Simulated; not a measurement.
Question: Charge is removed step by step from the 7s down level of neutral rutherfordium, starting from [Rn] 5f14 6d2 7s(up 1, down 1). Code: a radial shooting solver on a logarithmic mesh with Libxc functionals. Model: scalar-relativistic Kohn-Sham, PBE, spin-polarised, spherical densities, finite nucleus; open shells are filled with parallel spins first (spin-orbit coupling, left out, can overturn this in heavy ions); Fermi nuclear charge, rms radius 5.95 fm (estimated from 0.836 A^(1/3) + 0.57 fm). At the starting occupation the eigenvalue is -5.241 eV. Estimate the energy to remove one whole electron from this level, the eigenvalue at the end, and how far E(n) bends from a straight line.

Answer: Delta-SCF 7.944 eV; final eigenvalue -10.587 eV; the deviation from the straight line is -0.694 eV at 0.5 electron removed, the largest on the grid computed. Slater's transition state (half an electron removed) gives 7.920 eV. Integrating minus the eigenvalue over the occupation (Janak's theorem) gives 7.940 eV. In this scalar-relativistic scheme the density is built from large components alone, so the theorem holds only approximately. The mean slope of the eigenvalue, de/dn, is 5.35 eV per electron.

Time and hardware: 5 timed runs behind this needed 0.4 to 0.42 s of wall time each (median 0.41 s), on one thread (processor not recorded).
